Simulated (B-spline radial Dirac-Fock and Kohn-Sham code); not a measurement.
# Lr²⁺: non-radiative channels of the 4f5/2 vacancy

System: lawrencium as Lr²⁺, configuration [Rn] 5f14 7s1.

Method: independent-particle radiative and Coulomb Auger rates from relativistic LDA hole-state orbitals, with Dirac-Fock energies. Computed with a radial atomic solver. Kinetic energies are configuration averages from the vacuum level; the two-hole energies are estimated from single-hole states.

```csv
transition,kinetic energy (eV),width (meV),share (%)
N6-O3O3,10.45,5.27,0.5
N6-O2O4,30.02,14.2,1.3
N6-O2O5,44.73,37.5,3.6
N6-O1O6,106.7,82.1,7.8
N6-O1O7,109.5,19.7,1.9
N6-O2P1,–,6.33,0.6
N6-O3O4,144.4,42.3,4.0
N6-O3O5,163.4,28.6,2.7
N6-O2P3,189.0,5.09,0.5
N6-O2O6,197.8,77.7,7.3
N6-O2O7,199.9,16.3,1.5
N6-O4O4,278.1,3.72,0.4
N6-O4O5,295.2,10.4,1.0
N6-O3O6,313.7,116,10.9
N6-O3O7,316.8,6.24,0.6
N6-O4O6,448.8,103,9.7
N6-O4O7,449.8,9.67,0.9
N6-O5O6,464.5,155,14.7
N6-O5O7,468.4,3.78,0.4
N6-O6P1,–,13.7,1.3
N6-O6P2,585.5,12.6,1.2
N6-O6P3,606.2,16.3,1.5
N6-O6O6,616.2,92.7,8.8
N6-O6O7,618.4,151,14.3
```

A dash stands for an energy that rests on an unreliable hole state.

The listed channels hold 97 % of the non-radiative rate. Summed by principal shells, of 1.06 eV in all: NOO 92.6 %, NOP 7.2 %.
